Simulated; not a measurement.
Results of a calculation; reference values are marked as such.
Species: K V. Configuration: [Ne] 3s2 3p2 4s1 (not the ground configuration).

Code: a radial shooting solver on a logarithmic mesh with Libxc functionals. Model: non-relativistic Kohn-Sham, PBE, spin-polarised, spherical densities, point nucleus; open shells are filled with parallel spins first.

Energy parts (eV):
part                      energy
total                 -16134.856
kinetic                16121.209
electron-nucleus      -37266.955
Hartree                 5857.071
exchange-correlation    -846.180

Orbitals (lengths in bohr, moments of r in powers of bohr; <r^-3> diverges for s and p1/2):
orbital,occ.,eigenvalue (eV),<r^4>,<r^-3>,<r>
1s up,1,-3582.938,0.0002048,-,0.08154
1s down,1,-3582.200,0.0002046,-,0.08153
2s up,1,-424.5602,0.05687,-,0.3887
2s down,1,-423.8592,0.05645,-,0.3885
2p up,3,-354.6100,0.04772,153.5,0.3495
2p down,3,-353.6644,0.04733,153.4,0.3494
3s up,1,-97.7447,3.485,-,1.150
3s down,1,-93.3886,3.580,-,1.154
3p up,2,-79.7302,4.518,20.43,1.206
3p down,0,-75.4975,4.700,20.36,1.214
3d up,0,-52.9214,7.371,1.788,1.304
3d down,0,-49.1281,7.804,1.803,1.317
4s up,1,-36.6386,81.49,-,2.605
4p up,0,-31.2482,113.9,4.915,2.819
4f up,0,-18.9238,221.4,0.07265,3.266
5s up,0,-18.4771,824.4,-,4.706

The highest occupied level is 4s up at -36.639 eV. The configuration is held as typed, so some empty levels lie below it. Virial ratio -V/T = 2.00085.

Time and hardware: the calculation behind this took 0.12 s of wall time on one thread (processor not recorded).
